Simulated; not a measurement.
Reaction (formal exchange of groups at the Si–F bond): `F[Si]([SiH3])(Cl)Cl` + CH₄ → `C[Si]([SiH3])(Cl)Cl` + H–F

Program: an electronic-structure code. Geometries: PBE0-D4/def2-TZVP. ΔE: electronic, gas phase. CCSD(T)/CBS adds triple-zeta CCSD(T) − MP2 to the extrapolated MP2 energy (def2 sets, frozen cores). This one scheme is used for every species.

```
              species  HF/def2-QZVPP energy (Eh)
`F[Si]([SiH3])(Cl)Cl`                -1598.36956
                  CH₄                  -40.21664
`C[Si]([SiH3])(Cl)Cl`                -1538.45572
                  H–F                 -100.07004
```

(1) Work out ΔE.

Largest T1 diagnostic among the species: 0.011.

Answers

(1) ΔE = (-1538.45572) + (-100.07004) − (-1598.36956) − (-40.21664) = 0.06044 Eh = +158.7 kJ/mol. CCSD(T)/CBS gives +132.4 kJ/mol.

From r2SCAN to r2SCAN0 (25 % exact exchange), in def2-TZVPP and without D4, ΔE moves by −3.2 kJ/mol. In def2-TZVPP, CCSD(T) changes the Hartree–Fock value by −23.1 kJ/mol (the triples alone add −2.7 kJ/mol) and MP2 changes it by −25.6 kJ/mol.

Wall times of runs on species here (2 to 11 atoms): PBE0-D4/def2-TZVPP single point (4 runs), 0.15 to 4.7 s each; PBE0-D4/def2-TZVP vibrational analysis (4 runs), 1.2 s to 3.2 min each. They ran on 2 to 4 threads (processor not recorded). The program was a development build.
